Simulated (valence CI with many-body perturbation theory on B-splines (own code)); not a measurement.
**Ac LVIII: calculated level list**

Computed by valence CI with perturbative core correlation (CI+MBPT): four valence electrons over a frozen Dirac-Fock core [Ar] 3d10, a basis of 11 s, 11 p, 9 d, 7 f, 5 g, 2 h, 1 i functions for each j, with the one-electron correlation potential Σ1 (screened to all orders), the two-electron term Σ2, the three-electron term Σ3, Breit, model QED; selected single and double excitations, second order for the rest (own B-spline code, finite nucleus).

No measured spectrum was set against this ion. As an estimate, large intervals hold to a few tenths of a per cent, small ones and those within an open d or f shell to about a per cent.

Levels 46 to 72 of 72, with energies above the lowest level, (4s^2 4p1/2^2) J=0. "Leading %" is the weight of the configuration and term that name the level; weights of strongly mixed levels are sums over their largest components and can fall short. In the jj column 3d3/2^4 stands for four electrons in 3d with j = 3/2. Lifetimes count E1, E2, E3, M1 and M2 decay at the calculated energies, and are blank where another channel may lead or the interval is too uncertain; long ones can be off by a factor of two.

```csv
No.,Configuration,Term,J,E (eV),Leading %,Lifetime,Leading jj,Second component
46,4s4p²4d,³G,3,876.52,41,284 fs,4s 4p1/2 4p3/2 4d3/2 (96 %),20 % 4s4p²4d ³F
47,4s4p²4d,³D,1,891.56,45,139 fs,4s 4p1/2 4p3/2 4d3/2 (93 %),20 % 4s4p²4d ³P
48,4s4p²4f,³F°,2,891.67,43,1.40 ps,4s 4p1/2^2 4f5/2 (99 %),34 % 4s4p²4f ⁵G°
49,4s4p²4f,³F°,3,892.98,29,1.86 ps,4s 4p1/2^2 4f5/2 (96 %),15 % 4s4p²4f ⁵G°
50,4s4p²4d,⁵D,4,894.54,47,66.2 ps,4s 4p1/2 4p3/2 4d5/2 (99 %),34 % 4s4p²4d ⁵F
51,4s4p²4d,³P,0,896.08,73,153 fs,4s 4p1/2 4p3/2 4d3/2 (85 %),13 % 4s4p²4d ¹S
52,4s4p²4d,³F,2,896.11,34,131 fs,4s 4p1/2 4p3/2 4d3/2 (89 %),18 % 4s4p²4d ¹D
53,4s4p²4d,³G,5,907.95,61,37.2 ps,4s 4p1/2 4p3/2 4d5/2 (99 %),38 % 4s4p²4d ⁵F
54,4s4p²4d,³P,2,908.96,37,1.12 ps,4s 4p1/2 4p3/2 4d5/2 (97 %),16 % 4s4p²4d ⁵P
55,4s4p²4f,³F°,4,909.69,38,2.81 ps,4s 4p1/2^2 4f7/2 (99 %),19 % 4s4p²4f ⁵D°
56,4s4p²4f,³G°,3,914.15,26,2.51 ps,4s 4p1/2^2 4f7/2 (96 %),22 % 4s4p²4f ¹F°
57,4s4p²4d,³F,3,916.22,42,1.03 ps,4s 4p1/2 4p3/2 4d5/2 (95 %),17 % 4s4p²4d ⁵P
58,4s4p³,³P°,2,920.56,50,389 fs,4s 4p3/2^3 (98 %),18 % 4s4p³ ⁵S°
59,4s4p²4d,³D,3,921.95,61,762 fs,4s 4p1/2 4p3/2 4d5/2 (96 %),11 % 4s4p²4d ³F
60,4s4p²4d,³P,1,922.58,40,943 fs,4s 4p1/2 4p3/2 4d5/2 (90 %),27 % 4s4p²4d ³D
61,4s4p²4d,¹G,4,925.04,42,1.32 ps,4s 4p1/2 4p3/2 4d5/2 (94 %),34 % 4s4p²4d ³F
62,4s4p²4d,¹D,2,925.68,35,895 fs,4s 4p1/2 4p3/2 4d5/2 (92 %),15 % 4s4p²4d ³F
63,4s4p²4d,³D,3,931.34,41,330 fs,4s 4p1/2 4p3/2 4d5/2 (97 %),26 % 4s4p²4d ³F
64,4s4p²4d,³F,4,933.31,53,459 fs,4s 4p1/2 4p3/2 4d5/2 (94 %),30 % 4s4p²4d ³G
65,4s4p²4d,³D,1,934.64,40,627 fs,4s 4p1/2 4p3/2 4d5/2 (96 %),26 % 4s4p²4d ¹P
66,4s4p³,¹P°,1,940.59,36,177 fs,4s 4p3/2^3 (98 %),24 % 4s4p³ ³S°
67,4s4p²4d,³P,1,942.36,29,525 fs,4s 4p1/2 4p3/2 4d5/2 (96 %),29 % 4s4p²4d ³S
68,4s4p²4d,³P,0,943.16,49,637 fs,4s 4p1/2 4p3/2 4d5/2 (91 %),42 % 4s4p²4d ¹S
69,4s4p²4d,³D,2,943.98,42,370 fs,4s 4p1/2 4p3/2 4d5/2 (94 %),23 % 4s4p²4d ¹D
70,4s4p²4d,¹F,3,945.62,44,328 fs,4s 4p1/2 4p3/2 4d5/2 (94 %),26 % 4s4p²4d ³F
71,4s4p²4d,³P,2,948.29,41,264 fs,4s 4p1/2 4p3/2 4d5/2 (93 %),17 % 4s4p²4d ³F
72,4s²4d²,³F,2,955.53,64,105 fs,4s^2 4d3/2^2 (89 %),22 % 4s²4d² ¹D
```

Timing: the run behind this needed 3.9 min (wall time) on one thread of Arm Neoverse V1. The host was shared with other jobs.
